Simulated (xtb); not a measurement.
tungsten atom (W), quintet (GFN-xTB shapes and energies of metal compounds can be far from the true ones). Base run: GFN1-xTB (xtb).

xtb was given this input:
```
$ xtb mol.xyz --gfn 1 --chrg 0 --uhf 4 --json

# file mol.xyz
1

W      0.00000000     0.00000000     0.00000000
```

The base run was repeated with changes; each row names its change, and settings that it needs were set with it.

```
change                         ΔE vs base (eV)  SCF cycles
-----------------------------  ---------------  ----------
base                                      0.00          55
charge = -1; multiplicity = 2            -5.63          56
charge = 1; multiplicity = 4             12.19          55
charge = 1; multiplicity = 2             12.15          55
charge = 0; multiplicity = 3             -0.09          55
```

All states are at the same geometry, so the differences are vertical. In GFN-xTB differences between charges lack an empirical shift and aren't ionisation energies, and spin states lack spin polarisation.
